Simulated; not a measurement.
Ti(C5H4CCH)Cl3 (C₇H₅Cl₃Ti). Charge 0, multiplicity 1. Geometry PBE0-D4/def2-SVP.

```xyz
16

Ti    0.055   -1.415    0.149
C     0.097    0.927    0.187
C     0.633    1.565    1.335
C     1.086    2.125    2.310
C    -1.262    0.527    0.001
C    -1.353   -0.141   -1.234
C    -0.063   -0.156   -1.828
C     0.829    0.507   -0.963
H     1.491    2.611    3.179
H    -2.062    0.677    0.722
H    -2.245   -0.614   -1.641
H     0.200   -0.643   -2.766
H     1.899    0.637   -1.106
Cl    2.189   -1.769    0.540
Cl   -0.592   -3.182   -0.996
Cl   -0.902   -1.655    2.114
```

The 6-31G sets use Cartesian d functions. B3LYP takes the VWN-RPA correlation.

Q: Estimate the orbital energies around the gap (eV) with HF/STO-3G, HF/6-31G, PBE-D4/def2-SVP, PBE-D4/def2-TZVP, B3LYP-D4/6-31G.

A: 
```json
{"orbital": "HOMO−13", "HF/STO-3G": "-15.00", "HF/6-31G": "-16.43", "PBE-D4/def2-SVP": "-10.29", "PBE-D4/def2-TZVP": "-10.34", "B3LYP-D4/6-31G": "-11.92"}
{"orbital": "HOMO−12", "HF/STO-3G": "-12.58", "HF/6-31G": "-13.99", "PBE-D4/def2-SVP": "-8.87", "PBE-D4/def2-TZVP": "-9.00", "B3LYP-D4/6-31G": "-10.20"}
{"orbital": "HOMO−11", "HF/STO-3G": "-12.18", "HF/6-31G": "-13.93", "PBE-D4/def2-SVP": "-8.80", "PBE-D4/def2-TZVP": "-8.93", "B3LYP-D4/6-31G": "-10.13"}
{"orbital": "HOMO−10", "HF/STO-3G": "-12.12", "HF/6-31G": "-13.89", "PBE-D4/def2-SVP": "-8.77", "PBE-D4/def2-TZVP": "-8.90", "B3LYP-D4/6-31G": "-10.12"}
{"orbital": "HOMO−9", "HF/STO-3G": "-11.92", "HF/6-31G": "-13.50", "PBE-D4/def2-SVP": "-8.61", "PBE-D4/def2-TZVP": "-8.72", "B3LYP-D4/6-31G": "-9.85"}
{"orbital": "HOMO−8", "HF/STO-3G": "-11.55", "HF/6-31G": "-13.44", "PBE-D4/def2-SVP": "-8.41", "PBE-D4/def2-TZVP": "-8.57", "B3LYP-D4/6-31G": "-9.78"}
{"orbital": "HOMO−7", "HF/STO-3G": "-11.53", "HF/6-31G": "-13.42", "PBE-D4/def2-SVP": "-8.36", "PBE-D4/def2-TZVP": "-8.54", "B3LYP-D4/6-31G": "-9.73"}
{"orbital": "HOMO−6", "HF/STO-3G": "-11.36", "HF/6-31G": "-13.16", "PBE-D4/def2-SVP": "-8.15", "PBE-D4/def2-TZVP": "-8.33", "B3LYP-D4/6-31G": "-9.53"}
{"orbital": "HOMO−5", "HF/STO-3G": "-11.29", "HF/6-31G": "-12.96", "PBE-D4/def2-SVP": "-8.06", "PBE-D4/def2-TZVP": "-8.20", "B3LYP-D4/6-31G": "-9.34"}
{"orbital": "HOMO−4", "HF/STO-3G": "-10.41", "HF/6-31G": "-12.02", "PBE-D4/def2-SVP": "-7.35", "PBE-D4/def2-TZVP": "-7.52", "B3LYP-D4/6-31G": "-8.59"}
{"orbital": "HOMO−3", "HF/STO-3G": "-10.21", "HF/6-31G": "-11.87", "PBE-D4/def2-SVP": "-7.24", "PBE-D4/def2-TZVP": "-7.41", "B3LYP-D4/6-31G": "-8.46"}
{"orbital": "HOMO−2", "HF/STO-3G": "-9.88", "HF/6-31G": "-11.58", "PBE-D4/def2-SVP": "-7.18", "PBE-D4/def2-TZVP": "-7.31", "B3LYP-D4/6-31G": "-8.31"}
{"orbital": "HOMO−1", "HF/STO-3G": "-9.10", "HF/6-31G": "-10.60", "PBE-D4/def2-SVP": "-6.65", "PBE-D4/def2-TZVP": "-6.78", "B3LYP-D4/6-31G": "-7.75"}
{"orbital": "HOMO", "HF/STO-3G": "-8.18", "HF/6-31G": "-9.89", "PBE-D4/def2-SVP": "-6.30", "PBE-D4/def2-TZVP": "-6.40", "B3LYP-D4/6-31G": "-7.26"}
{"orbital": "LUMO", "HF/STO-3G": "4.60", "HF/6-31G": "0.56", "PBE-D4/def2-SVP": "-3.67", "PBE-D4/def2-TZVP": "-3.78", "B3LYP-D4/6-31G": "-3.27"}
{"orbital": "LUMO+1", "HF/STO-3G": "4.93", "HF/6-31G": "0.71", "PBE-D4/def2-SVP": "-3.65", "PBE-D4/def2-TZVP": "-3.76", "B3LYP-D4/6-31G": "-3.24"}
{"orbital": "LUMO+2", "HF/STO-3G": "5.68", "HF/6-31G": "1.10", "PBE-D4/def2-SVP": "-3.50", "PBE-D4/def2-TZVP": "-3.59", "B3LYP-D4/6-31G": "-3.05"}
{"orbital": "LUMO+3", "HF/STO-3G": "7.46", "HF/6-31G": "1.49", "PBE-D4/def2-SVP": "-2.19", "PBE-D4/def2-TZVP": "-2.31", "B3LYP-D4/6-31G": "-1.89"}
{"orbital": "LUMO+4", "HF/STO-3G": "7.52", "HF/6-31G": "1.56", "PBE-D4/def2-SVP": "-2.16", "PBE-D4/def2-TZVP": "-2.27", "B3LYP-D4/6-31G": "-1.85"}
{"orbital": "LUMO+5", "HF/STO-3G": "7.60", "HF/6-31G": "2.82", "PBE-D4/def2-SVP": "-1.34", "PBE-D4/def2-TZVP": "-1.47", "B3LYP-D4/6-31G": "-0.58"}
```

Cost: 5 timed runs behind this (inputs of 16 atoms) needed 0.75 to 9.5 s of wall time each (median 4.6 s), on 4 threads of Arm Neoverse V2. Of these: B3LYP-D4/6-31G single point, 4.6 s; PBE-D4/def2-SVP single point, 4.7 s; PBE-D4/def2-TZVP single point, 9.5 s. Launch command: `dft run in.yaml --threads 4 --pin off --events-out ev --progress --plain --max-ram 6963MiB`. Each time covers all that its run computed. The hosts were shared with other jobs. The program was a development build.
